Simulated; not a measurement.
The numbers below are computed, except where a source is named.
U81+, configuration [Ne] 3s1. Code: a radial shooting solver on a logarithmic mesh with Libxc functionals. Model: Dirac Kohn-Sham, BLYP, spin-unpolarised, spherical densities, finite nucleus; Fermi nuclear charge, rms radius 5.8571 fm.

Normalised radial functions P(r) = r R(r) (large component), r in bohr:

```
   r/bohr * 1s1/2, o 2p3/2 (the largest magnitude, 7.01, reaches the edge; | marks zero, & curves that meet)
 0.001429 o                           *
 0.001773 o                               *
   0.0022 |o                                  *
 0.002709 |o                                      *
 0.003362 | o                                         *
 0.004173 | o                                             *
 0.005179 |  o                                                *
 0.006377 |   o                                                 *
 0.007914 |     o                                                *
 0.009822 |        o                                            *
  0.01219 |           o                                      *
  0.01501 |              o                              *
  0.01863 |                  o                   *
  0.02312 |                       o      *
  0.02869 |                     *     o
  0.03533 |             *                o
  0.04384 |      *                        o
  0.05441 |  *                           o
    0.067 |*                        o
  0.08315 *                   o
   0.1032 *           o
   0.1281 *     o
   0.1577 *  o
   0.1957 *o
   0.2429 &
   0.3015 &
   0.3712 &
   0.4606 &
```

1s1/2: eigenvalue -123984 eV, 0 radial nodes, <r> = 0.0136 bohr, 90 % of the charge inside 0.0253 bohr. 2p3/2: eigenvalue -24879 eV, 0 radial nodes, <r> = 0.0549 bohr, 90 % of the charge inside 0.0890 bohr.

Cost: the calculation behind this took 0.04 s on one thread (processor not recorded).
